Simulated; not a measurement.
`[SiH3][SiH]1[CH2][AlH]1` + `O[SiH2][SiH3]` → `[SiH3]O[SiH2][SiH3]` + `[CH2]1[AlH][SiH2]1` at 400 K and 1 bar (cleavage of the Si–Si bond).

Computed with an electronic-structure code on PBE0-D4/def2-TZVP structures; ΔE is electronic, products minus reactants. CCSD(T)/CBS adds triple-zeta CCSD(T) − MP2 to the extrapolated MP2 energy (def2 sets, frozen cores). One conformer a species, not always the lowest.

| species | CCSD(T)/CBS energy (Eh) | H − E (kJ/mol) | S (J/(mol·K)) |
| --- | --- | --- | --- |
| `[SiH3][SiH]1[CH2][AlH]1` | -862.37337 | 208.2 | 404.3 |
| `O[SiH2][SiH3]` | -656.96789 | 175.4 | 352.4 |
| `[SiH3]O[SiH2][SiH3]` | -947.28799 | 227.3 | 436.0 |
| `[CH2]1[AlH][SiH2]1` | -572.08710 | 151.1 | 330.3 |

H − E and S are ideal-gas, rigid-rotor, harmonic terms from PBE0-D4/def2-TZVP, for one conformer and one mirror image of each species. 1 Eh = 2625.50 kJ/mol, R = 8.31446 J/(mol·K).

Task: By hand: ΔE, ΔH, ΔS and ΔG.

Result: ΔE = (-947.28799) + (-572.08710) − (-862.37337) − (-656.96789) = -0.03383 Eh = -88.8 kJ/mol. Δ(H − E) = 227.3 + 151.1 − 208.2 − 175.4 = -5.2, so ΔH = -94.0 kJ/mol. ΔS = 436.0 + 330.3 − 404.3 − 352.4 = 9.6 J/(mol·K). ΔG = -94.0 − 400 × (9.6)/1000 = -97.8 kJ/mol.

Task: By hand: the equilibrium constant, and the temperature at which ΔG would vanish if ΔH and ΔS stayed fixed.

Result: log₁₀ K = −ΔG/(RT ln 10) = 12.8. ΔH and −TΔS have one sign here, so there is no such temperature.

The number of gas molecules stays the same, so ΔS is small and ΔH decides. A doubt of 5 kJ/mol in ΔE shifts log₁₀ K by 0.7 here. Other conformers and mirror images would add mixing entropy, several J/(mol·K) or more a flexible species. Modes under 60 cm⁻¹, often nearly free rotors, make the harmonic entropy too high. These are equilibria of isolated gas molecules and say nothing of rates. Largest T1 diagnostic: 0.014 (customary marks: 0.02 for closed shells, 0.045 for open ones).

ΔS is within the doubt of such terms, so its sign, and with it that verdict, could turn.

Wall-clock times of runs on species here (8 to 12 atoms): PBE0-D4/def2-TZVP relaxation (4 runs), 21 s to 3.1 min each; PBE0-D4/def2-TZVP vibrational analysis (4 runs), 74 s to 3.8 min each. They ran on 2 to 4 threads of various AMD EPYC and Arm Neoverse processors (where recorded). Some hosts were shared with other jobs. The program was a development build.
